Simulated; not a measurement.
`[Cl][In]([Cl])[CH]1BO1` + CH₃SH → `C[S][In]([Cl])[Cl]` + `B1CO1` at 600 K and 1 bar (ligand exchange at the In–C bond).

Calculated with an electronic-structure code (gas phase, PBE0-D4/def2-TZVP geometries, no zero-point term in ΔE). CBS: MP2 limit from def2 TZ/QZ plus the TZ coupled-cluster correction, frozen cores. This one scheme is used for every species. def2 core potentials past Kr. For In outer-core shells are correlated without core-valence functions, which leaves a few kJ/mol of doubt a bond. Each species was taken in one conformer, which may not be the lowest.

```csv
species,CCSD(T)/CBS energy (Eh),H − E (kJ/mol),S (J/(mol·K))
`[Cl][In]([Cl])[CH]1BO1`,-1248.67600,152.9,494.5
CH₃SH,-438.22835,152.3,296.8
`C[S][In]([Cl])[Cl]`,-1547.13996,170.1,496.6
`B1CO1`,-139.80191,141.7,292.0
```

H − E and S are ideal-gas, rigid-rotor, harmonic terms from PBE0-D4/def2-TZVP, for one conformer and one mirror image of each species. 1 Eh = 2625.50 kJ/mol, R = 8.31446 J/(mol·K).

By hand: ΔE, ΔH, ΔS and ΔG.

ΔE = (-1547.13996) + (-139.80191) − (-1248.67600) − (-438.22835) = -0.03752 Eh = -98.5 kJ/mol. Δ(H − E) = 170.1 + 141.7 − 152.9 − 152.3 = 6.6, so ΔH = -91.9 kJ/mol. ΔS = 496.6 + 292.0 − 494.5 − 296.8 = -2.7 J/(mol·K). ΔG = -91.9 − 600 × (-2.7)/1000 = -90.3 kJ/mol.

By hand: the equilibrium constant, and the temperature at which ΔG would vanish if ΔH and ΔS stayed fixed.

log₁₀ K = −ΔG/(RT ln 10) = 7.9. ΔG = 0 at ΔH/ΔS = 34037 K, far beyond where these terms or the molecules hold.

The number of gas molecules stays the same, so ΔS is small and ΔH decides. A doubt of 5 kJ/mol in ΔE shifts log₁₀ K by 0.4 here. Other conformers and mirror images would add mixing entropy, several J/(mol·K) or more a flexible species. Modes under 60 cm⁻¹, often nearly free rotors, make the harmonic entropy too high. These are equilibria of isolated gas molecules and say nothing of rates. Largest T1 diagnostic: 0.016 (customary marks: 0.02 for closed shells, 0.045 for open ones).

Wall-clock times of runs on species here (6 to 8 atoms): PBE0-D4/def2-TZVP relaxation (4 runs), 2.7 to 99 s each; PBE0-D4/def2-TZVP vibrational analysis (4 runs), 7.5 s to 2.8 min each. They ran on 2 to 4 threads of various Arm Neoverse and Intel Xeon processors. The hosts were shared with other jobs. The program was a development build.
